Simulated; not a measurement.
Values are calculated unless marked as measured or tabulated.
All-electron atom: Fm XXII in [Kr] 4d10 4f14 5s2 5p5.75 5d10 6s1 7s0.25 (fractional occupations, a model configuration). Level of theory: Dirac Kohn-Sham, PBEsol, spin-unpolarised, spherical densities, finite nucleus; open shells are shared between the two j in proportion to 2j + 1; Fermi nuclear charge, rms radius 5.89 fm (estimated from 0.836 A^(1/3) + 0.57 fm) (a radial shooting solver on a logarithmic mesh with Libxc functionals).

Unscreened Slater integrals over Kohn-Sham orbitals (cm^-1). Large and small components are both included. Empty in this configuration: 6p1/2.

\begin{tabular}{lr}
integral & value \\ \hline
F0(7s1/2,7s1/2) & 121420 \\
F0(7s1/2,6s1/2) & 141920 \\
G0(7s1/2,6s1/2) & 10014 \\
F0(7s1/2,5d5/2) & 152420 \\
G2(7s1/2,5d5/2) & 10219 \\
F0(7s1/2,5d3/2) & 153080 \\
G2(7s1/2,5d3/2) & 9784.0 \\
F0(7s1/2,6p1/2) & 140650 \\
G1(7s1/2,6p1/2) & 14136 \\
F0(6s1/2,6s1/2) & 194900 \\
F0(6s1/2,5d5/2) & 222310 \\
G2(6s1/2,5d5/2) & 40157 \\
F0(6s1/2,5d3/2) & 223880 \\
G2(6s1/2,5d3/2) & 36452 \\
F0(6s1/2,6p1/2) & 191120 \\
G1(6s1/2,6p1/2) & 132500 \\
F0(5d5/2,5d5/2) & 283610 \\
F2(5d5/2,5d5/2) & 150770 \\
F4(5d5/2,5d5/2) & 104040 \\
F0(5d5/2,5d3/2) & 287540 \\
F2(5d5/2,5d3/2) & 152550 \\
G2(5d5/2,5d3/2) & 151860 \\
G4(5d5/2,5d3/2) & 104820 \\
F0(5d5/2,6p1/2) & 216170 \\
G3(5d5/2,6p1/2) & 32029 \\
F0(5d3/2,5d3/2) & 291730 \\
F2(5d3/2,5d3/2) & 154830 \\
F0(5d3/2,6p1/2) & 217630 \\
G1(5d3/2,6p1/2) & 30793 \\
F0(6p1/2,6p1/2) & 187640 \\
\end{tabular}

Cost: the run behind this took 0.18 s (wall time) on one thread of Intel Xeon Platinum 8488C. The host was shared, so the time is rough.
